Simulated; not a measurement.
Species: Bh II. Configuration: [Hg] 5f14 6p5 6d5 7s2 (not the ground configuration). Calculated with a radial shooting solver on a logarithmic mesh with Libxc functionals: Dirac Kohn-Sham, PBEsol, spin-unpolarised, spherical densities, point nucleus; open shells fill j = l - 1/2 first.

Unscreened Slater integrals over Kohn-Sham orbitals (eV). Large and small components are both included. Empty in this configuration: 7p1/2.

integral,value
"F0(6d5/2,6d5/2)",11.843
"F2(6d5/2,6d5/2)",6.2189
"F4(6d5/2,6d5/2)",4.1196
"F0(6d5/2,6d3/2)",12.241
"F2(6d5/2,6d3/2)",6.4153
"G2(6d5/2,6d3/2)",6.3868
"G4(6d5/2,6d3/2)",4.2382
"F0(6d5/2,7s1/2)",10.159
"G2(6d5/2,7s1/2)",3.9986
"F0(6d5/2,5f7/2)",14.994
"F2(6d5/2,5f7/2)",4.2505
"F4(6d5/2,5f7/2)",2.0877
"G1(6d5/2,5f7/2)",1.6137
"G3(6d5/2,5f7/2)",1.3708
"G5(6d5/2,5f7/2)",1.0812
"F0(6d5/2,7p1/2)",8.8228
"G3(6d5/2,7p1/2)",2.2154
"F0(6d3/2,6d3/2)",12.689
"F2(6d3/2,6d3/2)",6.6831
"F0(6d3/2,7s1/2)",10.372
"G2(6d3/2,7s1/2)",3.6397
"F0(6d3/2,5f7/2)",15.922
"F2(6d3/2,5f7/2)",4.8464
"G3(6d3/2,5f7/2)",1.6950
"G5(6d3/2,5f7/2)",1.3249
"F0(6d3/2,7p1/2)",8.9535
"G1(6d3/2,7p1/2)",2.7540
"F0(7s1/2,7s1/2)",9.2290
"F0(7s1/2,5f7/2)",11.737
"G3(7s1/2,5f7/2)",0.54395
"F0(7s1/2,7p1/2)",8.2582
"G1(7s1/2,7p1/2)",5.4120
"F0(5f7/2,5f7/2)",29.288
"F2(5f7/2,5f7/2)",14.782
"F4(5f7/2,5f7/2)",9.7798
"F6(5f7/2,5f7/2)",7.2355
"F0(5f7/2,7p1/2)",9.7849
"G4(5f7/2,7p1/2)",0.33656
"F0(7p1/2,7p1/2)",7.5793

Timing: the run behind this needed 0.29 s (wall time) on one thread (processor not recorded).
